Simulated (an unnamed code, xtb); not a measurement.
One start, two levels: trigermane (intended: SMILES [GeH3][GeH2][GeH3]), bond Ge3-H11 stretched by 0.9 A.

```xyz
11

Ge    -0.8311     1.5739    -1.1334
Ge     0.7624    -0.0619    -0.4562
Ge     0.1272    -1.3864     1.4133
H     -0.4134     2.4122    -2.3064
H     -2.1507     0.9722    -1.5306
H     -1.1671     2.5610    -0.0508
H      2.0971     0.6026    -0.2062
H      1.0697    -0.9597    -1.6341
H     -1.0768    -2.2335     1.1283
H     -0.2434    -0.5714     2.6212
H      1.8267    -2.9092     2.1556
```
Charge 0, spin multiplicity 1.

With GFN2-xTB in xtb the first stationary point (minimum) lies 37.6 kcal/mol below the start; the intended bonds are there.

What does B3LYP (VWN5)/def2-TZVP, restricted in the unnamed code give from the same start?

The same connectivity: the first stationary point (minimum) lies 52.9 kcal/mol below the start; the intended bonds are there; point group C2v.
Distances (Å): Ge1–Ge2 2.447, Ge1–H4 1.540, Ge1–H5 1.540, Ge1–H6 1.540, Ge2–Ge3 2.446, Ge2–H7 1.544, Ge2–H8 1.544, Ge3–H9 1.540, Ge3–H10 1.540, Ge3–H11 1.541; angles (°): Ge2–Ge1–H4 110.7, Ge2–Ge1–H5 110.4, Ge2–Ge1–H6 110.3, H4–Ge1–H5 108.5, H4–Ge1–H6 108.5, H5–Ge1–H6 108.4, Ge1–Ge2–Ge3 112.8, Ge1–Ge2–H7 109.2, Ge1–Ge2–H8 109.2, Ge3–Ge2–H7 109.2, Ge3–Ge2–H8 109.1, H7–Ge2–H8 107.2, Ge2–Ge3–H9 110.3, Ge2–Ge3–H10 110.3 (the first ones only).  Bonds are judged by distance (1.2 times the sum of covalent radii, 1.32 for bridging hydrogen, 1.5 where pieces are held stiffly; atoms across a flat four-ring of two O, N, S or halogen bridges, and doubly bridged s-block atoms, are not joined).
